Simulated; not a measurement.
Molecule: cyclopenten-1-ylsilane, C5H10Si (charge 0, singlet). SMILES: C1C(=CCC1)[SiH3]

Atoms: Si1, C2, C3, C4, C5, C6, H7, H8, H9, H10, H11, H12, H13, H14, H15, H16. Bonds: Si1-C2, Si1-H7, Si1-H8, Si1-H9, C2-C3, C2-C6, C3-C4, C3-H10, C4-C5, C4-H11, C4-H12, C5-C6, C5-H13, C5-H14, C6-H15, C6-H16.

Optimised bond lengths (Å) and angles (degrees) at several levels: HF/def2-TZVP with the program; r2SCAN/def2-TZVP with the program; wB97X-V/def2-TZVP with the program.

```tsv
coordinate	HF/def2-TZVP	r2SCAN/def2-TZVP	wB97X-V/def2-TZVP
Si1-C2	1.863	1.853	1.859
Si1-H7	1.477	1.486	1.485
Si1-H8	1.480	1.489	1.488
C2-C3	1.323	1.341	1.336
C2-C6	1.521	1.519	1.522
C3-C4	1.508	1.504	1.510
C3-H10	1.076	1.086	1.087
C4-C5	1.539	1.540	1.541
C2-Si1-H7	109.7	109.9	109.5
C2-Si1-H8	110.8	110.8	110.8
```
